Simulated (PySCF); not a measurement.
C₇H₁₅, charge +1, singlet, at a GFN2-xTB geometry (a state made from the parent by changing its charge), with bond 8-1 at 3.0 times its length; HF/STO-3G in PySCF.

The PySCF input:
```python
from pyscf import gto, scf

mol = gto.M(
    atom='''
C     3.277904   -0.658784   -0.147975
C     2.417740    0.446063    0.191996
C     1.256030    0.348610    1.008346
C     0.270624    0.089152   -0.209985
C    -1.160491    0.165201    0.332533
C    -2.145597   -0.154466   -0.795152
C    -3.571575   -0.092304   -0.258768
H     2.272438   -3.531921    1.026689
H     4.260830   -0.427247    0.288466
H     3.485902   -0.713984   -1.219843
H     2.641777    1.406227   -0.263368
H     1.219701   -0.505826    1.679462
H     0.953194    1.268175    1.502373
H     0.388692    0.839474   -0.992595
H     0.456643   -0.898661   -0.629017
H    -1.365154    1.163267    0.720078
H    -1.288288   -0.551536    1.144235
H    -2.027510    0.564413   -1.606884
H    -1.947585   -1.151305   -1.191238
H    -3.801766    0.899337    0.121351
H    -4.267031   -0.321962   -1.061972
H    -3.719960   -0.814711    0.539412
''',
    basis='sto-3g',
    charge=1,
    spin=0,
    verbose=4,
)

mf = scf.RHF(mol)
mf.kernel()
mo_i, mo_e, stable_i, stable_e = mf.stability(internal=True, external=True, return_status=True, nroots=6, tol=1e-6)
print('internally stable:', stable_i, ' externally stable:', stable_e)
if not stable_e:
    umf = mf.to_uhf() if not hasattr(mf, 'xc') else mf.to_uks()
    umf.scf_summary = {}
    umf.kernel(umf.make_rdm1(mo_e, umf.mo_occ))
mf.analyze()
```

It wrote (shortened):

```
PySCF version 2.14.0

[INPUT] verbose = 4
[INPUT] num. atoms = 22
[INPUT] num. electrons = 56
[INPUT] charge = 1
[INPUT] spin (= nelec alpha-beta = 2S) = 0
[INPUT] symmetry False subgroup None
[INPUT] Mole.unit = angstrom
[INPUT] Symbol           X                Y                Z      unit          X                Y                Z       unit  Magmom
[...]
nuclear repulsion = 302.537953966542
number of shells = 36
number of NR pGTOs = 150
number of NR cGTOs = 50
basis = sto-3g
ecp = {}

******** <class 'pyscf.scf.hf.RHF'> ********
method = RHF
initial guess = minao
damping factor = 0
level_shift factor = 0
DIIS = <class 'pyscf.scf.diis.CDIIS'>
diis_start_cycle = 1
diis_space = 8
diis_damp = 0
SCF conv_tol = 1e-09
SCF conv_tol_grad = None
SCF max_cycles = 50
direct_scf = True
direct_scf_tol = 1e-13
Set gradient conv threshold to 3.16228e-05
Initial guess from minao.
init E= -271.400920301469
cycle= 1 E= -269.602005585979  delta_E=  1.8  |g|= 0.633  |ddm|= 5.31
cycle= 2 E= -269.659956406835  delta_E= -0.058  |g|= 0.648  |ddm|= 2.64
cycle= 3 E= -269.912087124098  delta_E= -0.252  |g|= 0.129  |ddm|= 1.29
cycle= 4 E= -269.922668688483  delta_E= -0.0106  |g|= 0.0317  |ddm|= 0.33
cycle= 5 E= -269.923115509253  delta_E= -0.000447  |g|= 0.0207  |ddm|= 0.0643
cycle= 6 E= -269.923343826642  delta_E= -0.000228  |g|= 0.00621  |ddm|= 0.0321
cycle= 7 E= -269.923376177066  delta_E= -3.24e-05  |g|= 0.00238  |ddm|= 0.0205
cycle= 8 E= -269.92338190534  delta_E= -5.73e-06  |g|= 0.00158  |ddm|= 0.0112
cycle= 9 E= -269.923384239751  delta_E= -2.33e-06  |g|= 0.000449  |ddm|= 0.00474
cycle= 10 E= -269.92338497479  delta_E= -7.35e-07  |g|= 0.000144  |ddm|= 0.00504
cycle= 11 E= -269.923385025729  delta_E= -5.09e-08  |g|= 4.54e-05  |ddm|= 0.00127
cycle= 12 E= -269.923385028769  delta_E= -3.04e-09  |g|= 1.64e-05  |ddm|= 0.000252
cycle= 13 E= -269.923385029154  delta_E= -3.85e-10  |g|= 4.51e-06  |ddm|= 7.57e-05
Extra cycle  E= -269.923385029173  delta_E= -1.89e-11  |g|= 2.5e-06  |ddm|= 8.87e-06
converged SCF energy = -269.923385029173
rhf_internal: lowest eigs of H = [0.35834342 0.93353252 1.04623611 1.11677053 1.13010944 1.15767948]
<class 'pyscf.scf.hf.RHF'> wavefunction is stable in the internal stability analysis
rhf_real2complex: lowest eigs of H = [0.0231167  0.07420917 0.22087214 0.24688274 0.27133323 0.27876095]
<class 'pyscf.scf.hf.RHF'> wavefunction is stable in the real -> complex stability analysis
rhf_external: lowest eigs of H = [-0.47574161  0.02573476  0.16418385  0.2109014   0.22151741  0.25608454]
<class 'pyscf.scf.hf.RHF'> wavefunction has an RHF/RKS -> UHF/UKS instability
internally stable: True  externally stable: False

******** <class 'pyscf.scf.uhf.UHF'> ********
method = UHF
initial guess = minao
damping factor = 0
level_shift factor = 0
DIIS = <class 'pyscf.scf.diis.CDIIS'>
diis_start_cycle = 1
diis_space = 8
diis_damp = 0
SCF conv_tol = 1e-09
SCF conv_tol_grad = None
SCF max_cycles = 50
direct_scf = True
direct_scf_tol = 1e-13
number electrons alpha = 28  beta = 28
Set gradient conv threshold to 3.16228e-05
init E= -269.897370582166
cycle= 1 E= -270.136663781649  delta_E= -0.239  |g|= 0.141  |ddm|= 0.831
cycle= 2 E= -270.157073717832  delta_E= -0.0204  |g|= 0.0301  |ddm|= 0.245
cycle= 3 E= -270.158368684707  delta_E= -0.00129  |g|= 0.0116  |ddm|= 0.0599
cycle= 4 E= -270.158643472021  delta_E= -0.000275  |g|= 0.00528  |ddm|= 0.0318
cycle= 5 E= -270.158714835268  delta_E= -7.14e-05  |g|= 0.00244  |ddm|= 0.0183
cycle= 6 E= -270.158732550229  delta_E= -1.77e-05  |g|= 0.000872  |ddm|= 0.0115
cycle= 7 E= -270.158734845984  delta_E= -2.3e-06  |g|= 0.000424  |ddm|= 0.00328
cycle= 8 E= -270.158735530172  delta_E= -6.84e-07  |g|= 0.000193  |ddm|= 0.0019
cycle= 9 E= -270.15873570577  delta_E= -1.76e-07  |g|= 8.28e-05  |ddm|= 0.00108
cycle= 10 E= -270.158735737273  delta_E= -3.15e-08  |g|= 3.49e-05  |ddm|= 0.000467
cycle= 11 E= -270.158735742515  delta_E= -5.24e-09  |g|= 1.09e-05  |ddm|= 0.000212
cycle= 12 E= -270.158735742874  delta_E= -3.59e-10  |g|= 4.76e-06  |ddm|= 4.54e-05
Extra cycle  E= -270.158735742916  delta_E= -4.23e-11  |g|= 2.99e-06  |ddm|= 8.74e-06
converged SCF energy = -270.158735742916  <S^2> = 1.0060947  2S+1 = 2.2415127
**** SCF Summaries ****
Total Energy =                        -269.923385029172891
Nuclear Repulsion Energy =             302.537953966541750
One-electron Energy =                 -954.281534854814254
Two-electron Energy =                  381.820195859099556
Two-electron Coulomb Energy =          422.972833672708475
DFT Exchange-Correlation Energy =      -41.152637813608919
**** MO energy ****
[...]
 ** Mulliken pop on meta-lowdin orthogonal AOs  **
 ** Mulliken pop  **
 ** Mulliken atomic charges  **
charge of    0C =     -0.13589
charge of    1C =      0.30559
charge of    2C =     -0.06844
charge of    3C =     -0.02131
charge of    4C =     -0.03261
charge of    5C =     -0.03887
charge of    6C =     -0.10009
charge of    7H =      0.25224
charge of    8H =      0.10044
charge of    9H =      0.07584
charge of   10H =      0.11212
charge of   11H =      0.08289
charge of   12H =      0.08987
charge of   13H =      0.05433
charge of   14H =      0.05295
charge of   15H =      0.04296
charge of   16H =      0.03988
charge of   17H =      0.03421
charge of   18H =      0.03196
charge of   19H =      0.03891
charge of   20H =      0.04548
charge of   21H =      0.03755

WARN: System has nonzero charge 1; the dipole moment is origin-dependent.
Location of origin: [0. 0. 0.]

Dipole moment(X, Y, Z, Debye):  8.70189, -2.17855,  1.61486
```
